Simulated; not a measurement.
C4H9B can be A, `C=C(C)BC`, or B, `BC1(C)CC1`.

Isolated molecules relaxed with PBE0-D4/def2-TZVP; ΔE leaves out vibrations. CCSD(T)/CBS adds triple-zeta CCSD(T) − MP2 to the extrapolated MP2 energy (def2 sets, frozen cores). Functionals use def2-TZVPP. B3LYP here is the variant with VWN-RPA as its local correlation; programs differ in this. Each species was taken in one conformer, which may not be the lowest.

Problem. Which is lower in electronic energy at CCSD(T)/CBS, and by how much? (Best estimate.)

Solution. The program gave: A, by 70.5 kJ/mol.

Problem. Give E(B) − E(A) in kJ/mol with PBE-D4, B2PLYP, B3LYP-D4, MP2/def2-TZVPP, r2SCAN-D4, HF/def2-TZVPP, ωB97M-V. (An estimate is asked.)

Solution. The program gave: PBE-D4 65.7, B2PLYP 75.7, B3LYP-D4 80.8, MP2/def2-TZVPP 57.1, r2SCAN-D4 67.0, HF/def2-TZVPP 83.6, ωB97M-V 65.8. None reverses the order clearly.

Largest T1 diagnostic: 0.010.

In def2-TZVPP, CCSD(T) changes the Hartree–Fock value by −14.2 kJ/mol (the triples alone add +0.2 kJ/mol) and MP2 changes it by −26.5 kJ/mol. From PBE to PBE0 (25 % exact exchange), in def2-TZVPP and without D4, E(B) − E(A) moves by −6.6 kJ/mol.

Wall-clock times of runs on species here (14 atoms): PBE-D4/def2-TZVPP single point (2 runs), 2.5 to 3.1 s each; CCSD(T)/def2-TZVPP single point (2 runs), 3 to 3.4 min each. They ran on 4 threads of Arm Neoverse V1 or Arm Neoverse V2. The hosts were shared, and the program was a development build.
